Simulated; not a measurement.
Molecule: 2,2-difluorooxete, C3H2F2O (charge 0, singlet). SMILES: FC1(F)C=CO1
Geometry from a B3LYP-D3(BJ)/def2-TZVP optimisation:
```xyz
8

F     -1.2427     0.4578    -0.8436
C     -0.3406     0.0812     0.0691
F     -1.0124    -0.2870     1.1654
C      0.9102     0.9143     0.2346
C      1.5609    -0.1447    -0.2326
O      0.4777    -1.0108    -0.4295
H      1.1268     1.9077     0.5781
H      2.5640    -0.4637    -0.4658
```

Quantity: vertical triplet-singlet gap (E(triplet) - E(singlet); each state is the SCF solution reached for its spin), in kcal/mol. Cores are frozen in the correlated levels unless marked. UHF or UKS for open shells. No spin-orbit coupling. Non-relativistic. 

| level | program | vertical triplet-singlet gap (kcal/mol) |
|---|---|---|
| HF/aug-cc-pVDZ | unnamed code | 71.9 |
| HF/aug-cc-pVQZ | unnamed code | 71.3 |
| SVWN5/def2-TZVPD | unnamed code | 91.5 |
| PBE0/def2-TZVPD | unnamed code | 84.8 |
| BHLYP/def2-TZVPD | unnamed code | 84.6 |
| CAM-B3LYP/def2-TZVPD | unnamed code | 86.4 |
| wB97M-V/def2-TZVPD | unnamed code | 91.1 |
| CCSD/aug-cc-pVDZ | unnamed code | 90.6 |
| CCSD(T)/aug-cc-pVDZ | unnamed code | 92.5 |
